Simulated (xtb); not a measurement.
IK, triplet, at the geometry of the source list (GFN-xTB shapes and energies of metal compounds can be far from the true ones) (a higher spin typed on purpose: for a closed-shell molecule this is an excited state).

The xtb input:
```
$ xtb mol.xyz --gfn 2 --uhf 2 --gbsa methanol --json

# file mol.xyz
2

K     -1.05890000    -0.75220000    -0.90220000
I      1.05890000     0.75220000     0.90220000
```

Task: Give the partial charges in atom order at the level GFN2-xTB with GBSA(methanol) run with xtb.

Result: K1 0.07, I2 -0.07

Task: What is the computed total energy (GFN2-xTB with GBSA(methanol))?

Result: -3.9422 Eh

Task: Estimate the dipole moment that GFN2-xTB with GBSA(methanol) returns for this input.

Result: 6.47 D
